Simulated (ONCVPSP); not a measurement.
PBE ONCV dataset for berkelium (Bk), scalar-relativistic all-electron reference.

berkelium, optimised norm-conserving Vanderbilt (ONCV), made with ONCVPSP 4.0.1 (PBE, scalar-relativistic). Core [Rn], reference 5f9 7s2. Waves: 7s: rc 3.55 bohr, ncon 3, nbas 6, qcut 2.1 1/bohr, 2 projectors, debl 0.5 Ha; p scattering state at 0.3 Ha: rc 3.55 bohr, ncon 5, nbas 8, qcut 2 1/bohr, 2 projectors, debl 0.4 Ha; d scattering state at 0.03 Ha: rc 3.50 bohr, ncon 4, nbas 8, qcut 2.9 1/bohr, 2 projectors, debl 0.3 Ha; 5f: rc 1.15 bohr, ncon 4, nbas 7, qcut 10.1 1/bohr, local. Local part: the f channel. Core correction: Teter function, fcfact 3.5, rcfact 1.15.

In the p channel the program set the typed energies aside and used 0.050, 0.450 Ha. In the d channel the program set the typed energies aside and used -0.033, 0.267 Ha.

- Cutoffs needed: 131 Ha and 156 Ha (the cutoffs (Ha) at which the residual kinetic energy of the hardest occupied pseudo-wave falls to 1 and 0.1 mHa per electron)
- Ghost test: ghosts flagged at negative energy: s at -544.5 eV, s at -152.9 eV, p at -45.9 eV, p at -19.3 eV, d at -37.6 eV; GHOST(+) flagged for p at 561.0 eV; a true bound ghost makes a file unfit for plane-wave use
- Configuration tests: 1 of 4 tests not solved or not reliable
- rms error of d²Exc/dni dnj: 10.29 mHa without and 9.50 mHa with the model core

The ONCVPSP run behind this needed 6.5 s of wall time on one thread (processor not recorded).
